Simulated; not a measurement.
Values are calculated unless marked as measured or tabulated.
Question: Coulomb parameter of the 4f shell of neutral promethium in the model configuration [Xe] 4f3.5 6s2 6p1.5, as a second difference U = [E(n + 0.5) + E(n - 0.5) - 2 E(n)] / (0.5)^2 with all orbitals relaxed. "Bare": the charge of the atom changes with n. "Screened": the 6p shell takes up the change at fixed total charge, which measures U(4f,4f) + U(6p,6p) - 2 U(4f,6p). Level of theory: Dirac Kohn-Sham, PBE, spin-unpolarised, spherical densities, finite nucleus; open shells are shared between the two j in proportion to 2j + 1; Fermi nuclear charge, rms radius 4.962 fm (a radial shooting solver on a logarithmic mesh with Libxc functionals). Estimate both.

Answer: U(bare) = 14.925 eV, U(screened by 6p) = 9.180 eV, against the Slater integral F0(4f,4f) = 27.537 eV with frozen orbitals. The step up makes a negative ion, whose loosely bound charge lowers the bare value.

Time and hardware: 5 timed runs behind this took 0.19 to 0.25 s of wall time each (median 0.21 s), on one thread of Arm Neoverse N1. The hosts were shared with other jobs, which can slow a run.
